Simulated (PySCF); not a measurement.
## Electronic structure of Lr³⁺ (lawrencium, charge +3) at the UHF level

Configuration: [Rn] 5f14, closed-shell 1S. Computed with PySCF 2.14 in cc-pVDZ-X2C (9s8p6d4f1g, 100 functions), with the spin-free X2C one-electron Hamiltonian (Gaussian nucleus).

- Total energy: -37520.764851 hartree
- One-electron energy: -50673.2523 hartree
- Hartree (Coulomb) energy: 13746.7760 hartree
- Exchange energy: -594.2885 hartree
- ⟨S²⟩: 0.0000
- ⟨L²⟩: 0.000
- Sum of ⟨r⟩: 48.56 bohr
- Sum of ⟨r²⟩: 46.02 bohr²
- Langevin diamagnetic susceptibility: -36.5 ×10⁻⁶ cm³/mol
- Time after the integrals: about 23 core-seconds

```json
{"shell": "1s", "electrons": "2", "mean orbital energy (hartree)": "-5651.45478", "rms radius, mean of both spins (bohr)": "0.0127"}
{"shell": "2s", "electrons": "2", "mean orbital energy (hartree)": "-1113.15844", "rms radius, mean of both spins (bohr)": "0.0516"}
{"shell": "2p", "electrons": "6", "mean orbital energy (hartree)": "-894.45143", "rms radius, mean of both spins (bohr)": "0.0504"}
{"shell": "3s", "electrons": "2", "mean orbital energy (hartree)": "-295.16208", "rms radius, mean of both spins (bohr)": "0.132"}
{"shell": "3p", "electrons": "6", "mean orbital energy (hartree)": "-235.13727", "rms radius, mean of both spins (bohr)": "0.140"}
{"shell": "3d", "electrons": "10", "mean orbital energy (hartree)": "-186.87462", "rms radius, mean of both spins (bohr)": "0.130"}
{"shell": "4s", "electrons": "2", "mean orbital energy (hartree)": "-82.51015", "rms radius, mean of both spins (bohr)": "0.282"}
{"shell": "4p", "electrons": "6", "mean orbital energy (hartree)": "-62.65088", "rms radius, mean of both spins (bohr)": "0.308"}
{"shell": "4d", "electrons": "10", "mean orbital energy (hartree)": "-44.17771", "rms radius, mean of both spins (bohr)": "0.322"}
{"shell": "4f", "electrons": "14", "mean orbital energy (hartree)": "-26.51056", "rms radius, mean of both spins (bohr)": "0.311"}
{"shell": "5s", "electrons": "2", "mean orbital energy (hartree)": "-20.69344", "rms radius, mean of both spins (bohr)": "0.571"}
{"shell": "5p", "electrons": "6", "mean orbital energy (hartree)": "-14.17655", "rms radius, mean of both spins (bohr)": "0.646"}
{"shell": "5d", "electrons": "10", "mean orbital energy (hartree)": "-7.64320", "rms radius, mean of both spins (bohr)": "0.754"}
{"shell": "6s", "electrons": "2", "mean orbital energy (hartree)": "-3.99134", "rms radius, mean of both spins (bohr)": "1.26"}
{"shell": "6p", "electrons": "6", "mean orbital energy (hartree)": "-2.31219", "rms radius, mean of both spins (bohr)": "1.56"}
{"shell": "5f", "electrons": "14", "mean orbital energy (hartree)": "-1.70455", "rms radius, mean of both spins (bohr)": "1.06"}
```

Spin-orbit coupling, which splits the p, d and f shells strongly at this Z, is absent.

Densities and radii are taken from the X2C orbitals without a picture-change correction, which distorts them close to the nucleus.
